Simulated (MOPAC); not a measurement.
MOPAC input (PM3):

```
PM3 FORCE THERMO(298,298) PRECISE LET CHARGE=1 GEO-OK AUX(PRECISION=9) THREADS=1
H3Se

Se    0.00061571 1    0.02485247 1   -0.05698635 1
H    -1.12332625 1   -0.88833648 1    0.40604394 1
H     1.11527512 1   -0.88676175 1    0.43091789 1
H    -0.01388636 1    0.88962221 1    1.19342145 1
```

From the last part of the output:

```
     H    4   1.790969   0.220141   0.220148   1.786763

          HEAT OF FORMATION =     223.259129 KCALS/MOLE

          ZERO POINT ENERGY      11.113 KCAL/MOL

           NORMAL COORDINATE ANALYSIS (Total motion = 1 Angstrom)

   Root No.       1         2         3         4         5         6

                 1 A1      1 E       1 E       2 E       2 E       2 A1

                 821.7     877.4     877.4    1716.1    1716.1    1764.8

           1   -0.0057   -0.0013    0.0047   -0.0069    0.0019   -0.0034
           2   -0.0062   -0.0035   -0.0031    0.0045    0.0052   -0.0037
           3   -0.0068    0.0043   -0.0011    0.0017   -0.0063   -0.0040
           4    0.0020   -0.0022    0.0079    0.4958   -0.1341    0.3311
           5    0.2222    0.3421   -0.0611    0.0005   -0.0025   -0.0051
           6    0.2436   -0.2311   -0.2352    0.0017    0.0017   -0.0056
           7    0.2212    0.3282   -0.1112    0.0315    0.0280   -0.0329
           8    0.0207    0.0219   -0.0153   -0.3629   -0.3606    0.3295
           9    0.2436   -0.0882    0.3177   -0.0024    0.0006   -0.0056
          10    0.2212   -0.2239   -0.2644    0.0130   -0.0400   -0.0329
          11    0.2407   -0.0869    0.3186    0.0097   -0.0447   -0.0358
          12    0.0430   -0.0190    0.0049   -0.1306    0.4921    0.3276

           MASS-WEIGHTED COORDINATE ANALYSIS (NORMAL COORDINATES)

   Root No.       1         2         3         4         5         6

                 1 A1      1 E       1 E       2 E       2 E       2 A1

                 821.7     877.4     877.4    1716.1    1716.1    1764.8

           1   -0.0867   -0.0181    0.0709   -0.0966    0.0252   -0.0520
           2   -0.0944   -0.0541   -0.0454    0.0622    0.0734   -0.0566
           3   -0.1035    0.0645   -0.0181    0.0242   -0.0881   -0.0620
           4    0.0035   -0.0035    0.0135    0.7846   -0.2047    0.5744
           5    0.3837    0.5784   -0.1157    0.0008   -0.0040   -0.0088
           6    0.4207   -0.4005   -0.3914    0.0027    0.0028   -0.0096
           7    0.3821    0.5532   -0.2003    0.0493    0.0447   -0.0571
           8    0.0358    0.0367   -0.0267   -0.5674   -0.5754    0.5716
           9    0.4207   -0.1387    0.5425   -0.0037    0.0010   -0.0096
          10    0.3821   -0.3891   -0.4412    0.0212   -0.0631   -0.0571
          11    0.4157   -0.1364    0.5440    0.0159   -0.0706   -0.0621
          12    0.0742   -0.0320    0.0090   -0.2135    0.7760    0.5683

          DESCRIPTION OF VIBRATIONS

 VIBRATION          1    1A1         ATOM PAIR     ENERGY CONTRIBUTION    RADIAL
 FREQUENCY           821.72         Se1 -- H 4         +33.3% ( 42.1%)      1.6%
 TRANSITION DIPOLE   0.1479         Se1 -- H 2         +33.3% ( 42.1%)      1.6%
 TRAVEL (Ang.)       0.4671         Se1 -- H 3         +33.3% ( 42.1%)      1.6%
 REDUCED MASS        0.3761
 EFFECTIVE MASS      1.5588
 FORCE CONSTANT      0.1496

 VIBRATION          3    1E          ATOM PAIR     ENERGY CONTRIBUTION    RADIAL
 FREQUENCY           877.36         Se1 -- H 4         +51.1% ( 51.1%)      0.0%
 TRANSITION DIPOLE   0.1046         Se1 -- H 3         +33.8% ( 41.6%)      0.4%
 TRAVEL (Ang.)       0.4449         Se1 -- H 2         +15.1% ( 27.8%)      2.2%
 REDUCED MASS        0.3883
 EFFECTIVE MASS      1.1531
 FORCE CONSTANT      0.1761

 VIBRATION          5    2E          ATOM PAIR     ENERGY CONTRIBUTION    RADIAL
 FREQUENCY          1716.14         Se1 -- H 4         +62.0% ( 79.5%)     99.4%
 TRANSITION DIPOLE   1.5282         Se1 -- H 3         +33.8% ( 58.7%)     97.9%
 TRAVEL (Ang.)       0.2789         Se1 -- H 2          +4.3% ( 20.9%)     78.8%
 REDUCED MASS        0.5051
 EFFECTIVE MASS      1.2396
 FORCE CONSTANT      0.8765

 VIBRATION          6    2A1         ATOM PAIR     ENERGY CONTRIBUTION    RADIAL
 FREQUENCY          1764.80         Se1 -- H 4         +33.3% ( 56.6%)     98.7%
 TRANSITION DIPOLE   0.8468         Se1 -- H 3         +33.3% ( 56.6%)     98.7%
 TRAVEL (Ang.)       0.3367         Se1 -- H 2         +33.3% ( 56.6%)     98.7%
 REDUCED MASS        0.3370
 EFFECTIVE MASS      1.1717
 FORCE CONSTANT      0.6183

      SYMMETRY NUMBER FOR POINT-GROUP C3v =  3

          SYSTEM IS A GROUND STATE

 H3Se

          MOLECULE IS NOT LINEAR

          THERE ARE  6 GENUINE VIBRATIONS IN THIS SYSTEM
          THIS THERMODYNAMICS CALCULATION IS LIMITED TO
          MOLECULES WHICH HAVE NO INTERNAL ROTATIONS

                    CALCULATED THERMODYNAMIC PROPERTIES
                                          *
   TEMP. (K)   PARTITION FUNCTION   H.O.F.    ENTHALPY  HEAT CAPACITY ENTROPY
                                   KCAL/MOL   CAL/MOLE    CAL/K/MOL  CAL/K/MOL

 298.00  VIB.     0.1050D+01                   122.4347     1.7746     0.5081
         ROT.     0.2512D+03                   888.2803     2.9808    13.9624
         INT.     0.2638D+03                  1010.7150     4.7554    14.4706
         TRA.     0.7177D+27                  1480.4672     4.9680    39.1236
         TOT.                      223.259    2491.1821     9.7235    53.5942

   *: NOTE: HEATS OF FORMATION ARE RELATIVE TO THE
            ELEMENTS IN THEIR STANDARD STATE AT 298K
              (=  Standard Enthalpy of Formation).

            Hvib:  Zero-point energy is not included.
                   frequencies of less than zero cm-1 are not included.
            Hrot = (3/2)RT
            Htra = (3/2)RT + pV = (5/2)RT

            Heat capacity is Cp, not Cv

          For more information, see: HTTP://OpenMOPAC.net/Manual/thermochemistry.html

           FORCE CONSTANT IN CARTESIAN COORDINATES (Millidynes/A)

    ATOM   CHEMICAL       X               Y               Z
   NUMBER   SYMBOL  FORCE CONSTANT  FORCE CONSTANT  FORCE CONSTANT

      1      Se        2.185502        2.191115        2.198430
      2       H        1.760090        0.218289        0.214543
      3       H        0.230527        1.747852        0.214543
      4       H        0.230527        0.229373        1.733022

 **********************
 *                    *
 * JOB ENDED NORMALLY *
 *                    *
 **********************

 == MOPAC DONE ==
```

The dipole moment of an ion depends on the origin.
